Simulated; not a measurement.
Isolated molecules relaxed with PBE0-D4/def2-TZVP; ΔE leaves out vibrations. CCSD(T)/CBS adds triple-zeta CCSD(T) − MP2 to the extrapolated MP2 energy (def2 sets, frozen cores). DFT in def2-TZVPP. Each species was taken in one conformer, which may not be the lowest.

Consider the cleavage of the P–Si bond: `P[SiH]1CN1` + `NCS` → `NCSP` + `C1N[SiH2]1`.

```
     species  RPA@PBE/def2-TZVPP energy (Eh)
`P[SiH]1CN1`                      -726.57698
       `NCS`                      -493.71794
      `NCSP`                      -835.31209
`C1N[SiH2]1`                      -384.98242
```

(1) Work out ΔE.

(2) What do rigid-rotor, harmonic-oscillator terms from PBE0-D4/def2-TZVP frequencies (298.15 K, 1 bar) make of the CCSD(T)/CBS value? (Best estimate.)

Largest T1 diagnostic among the species: 0.014.

Answers

(1) ΔE = (-835.31209) + (-384.98242) − (-726.57698) − (-493.71794) = 0.00041 Eh = +0.01 eV. CCSD(T)/CBS gives -0.01 eV.

(2) The calculation gave: ΔZPE = +0.03 eV, ΔH = 0.00 eV, ΔS = -11 J/(mol·K), ΔG = +0.03 eV.

Leaving LDA and LC-ωPBE aside and taking each functional with its dispersion term where it has one, the values, not all of them listed here, spread over 0.09 eV, from BLYP-D4 to B97M-V. From BLYP to BHLYP (50 % exact exchange), in def2-TZVPP and without D4, ΔE moves by +0.03 eV.

Wall-clock times of runs on species here (8 to 10 atoms): BLYP-D4/def2-TZVPP single point (4 runs), 1.4 to 3.1 s each; PBE0-D4/def2-TZVPP single point (4 runs), 1.8 to 4.5 s each; PBE0-D4/def2-TZVP relaxation (4 runs), 16 to 50 s each; PBE0-D4/def2-TZVP vibrational analysis (4 runs), 53 s to 3.3 min each. They ran on 2 threads of Arm Neoverse V1 or Arm Neoverse V2. The hosts were shared with other jobs. The program was a development build.
